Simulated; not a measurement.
Here is a job for the program: chlorosilane as a triplet, an excited state (its ground state is a closed-shell singlet), at a fixed geometry. The core orbitals of Si and Cl are not correlated.
Input:
```yaml
crystal:
  periodic: [false, false, false]
  atoms:
    - {symbol: Si, position_ang: [-0.12910000, -0.00570000, -0.00460000]}
    - {symbol: Cl, position_ang: [1.87810000, 0.08360000, 0.06760000]}
    - {symbol: H, position_ang: [-0.50430000, -0.99840000, -1.00530000]}
    - {symbol: H, position_ang: [-0.63000000, 1.31380000, -0.37260000]}
    - {symbol: H, position_ang: [-0.61480000, -0.39330000, 1.31500000]}
basis:
  gaussian:
    orbitals: 3-21G.json
magnetization: {spin_polarized: true, initial_magnetization: 2}
correlation: {method: ccsd_t, diis_vectors: 4}
```
The basis file holds 3-21G in the JSON format of the Basis Set Exchange.

Q: Predict the MP2 correlation energy from CCSD(T)/3-21G.

A: -0.0918 Eh

Q: Estimate the SCF-reference <S^2> that CCSD(T)/3-21G returns for this input.

A: 2.007

Q: What is the computed coupled-cluster correlation energy (without the perturbative part) (CCSD(T)/3-21G)?

A: -0.1219 Eh
